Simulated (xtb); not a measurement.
Intended: O₂Zr (SMILES [O]=[Zr]=[O]), singlet, at a GFN2-xTB geometry (such geometries of metal compounds can be far from the true shape), atoms displaced at random by about 0.06 Å a coordinate, GFN2-xTB (xtb).

The xtb input:
```
$ xtb mol.xyz --gfn 2 --chrg 0 --uhf 0 --ohess --alpb benene --json

# file mol.xyz
3

Zr    -0.18630605    -0.14763883    -0.12418681
O      1.44520719     0.60507228    -0.41186549
O     -0.64948595     0.29533465     1.39160057
```

What the program printed (banner, timings and long lists left out):

```
   ID    Z sym.   atoms
    1   40 Zr     1
    2    8 O      2, 3

           -------------------------------------------------
          |                Calculation Setup                |
           -------------------------------------------------

########################################################################
[ERROR] Program stopped due to fatal error
-2- Could not setup defaults
-1- solv_model_loadInternalParam: solvent: 'benene' is not parametrized
########################################################################
```

Problem. Find the mistake and give the fix.

Solution. The solvent name is misspelt. The program stops before any SCF cycle: `-1- solv_model_loadInternalParam: solvent: 'benene' is not parametrized`. Mend: a solvent from the ALPB list, or none as in the mended run.
```diff
-$ xtb mol.xyz --gfn 2 --chrg 0 --uhf 0 --ohess --alpb benene --json
+$ xtb mol.xyz --gfn 2 --chrg 0 --uhf 0 --ohess --json
```
The mended run converges to -9.61051 Eh.
